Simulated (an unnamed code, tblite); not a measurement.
Cost and result up the ladder for Ru(dmbd)(CO)3 (C₉H₁₀O₃Ru) (23 atoms). Charge 0, multiplicity 1. Geometry: PBE-D4/def2-SVP.

```xyz
23

Ru   -0.593   -0.203    1.096
C     1.256   -1.262    0.514
C     0.740   -0.560   -0.646
C     0.391   -1.292   -1.917
C     0.548    0.861   -0.486
C    -0.017    1.735   -1.576
C     0.897    1.402    0.814
H     1.258   -2.363    0.462
H     1.255   -1.260   -2.615
H     0.176   -2.358   -1.710
H    -0.480   -0.858   -2.442
H     0.805    2.084   -2.238
H    -0.497    2.636   -1.148
H    -0.759    1.214   -2.209
H     0.610    2.449    1.004
H     2.103   -0.843    1.079
H     1.841    1.106    1.299
C    -2.076    1.000    1.110
O    -2.957    1.759    1.107
C    -0.327   -0.379    2.978
O    -0.104   -0.477    4.112
C    -1.709   -1.726    0.803
O    -2.360   -2.669    0.608
```

The unnamed code on 4 threads of Arm Neoverse V1 on a shared host; xTB runs through tblite. Times are rough, summed over both states, and most runs start from the orbitals of an earlier one. PBE0-D4/def2-SVP serves as the yardstick here, not as an exact answer. The other state is a doublet.

In the def2 sets Ru takes a core potential; there is no spin–orbit coupling. The xTB rows come from tblite.

Raw xTB energies of ions are shifted by several eV.

| level | functions | wall time | vertical IE (eV) | difference from PBE0-D4/def2-SVP (eV) |
| --- | --- | --- | --- | --- |
| GFN2-xTB | 67 | – | 12.38 | 4.27 |
| GFN1-xTB | 77 | – | 13.74 | 5.63 |
| PBE-D4/def2-SVP | 249 | 17 s | 8.01 | -0.10 |
| PBE0-D4/def2-SVP | 249 | 31 s | 8.11 | 0.00 |
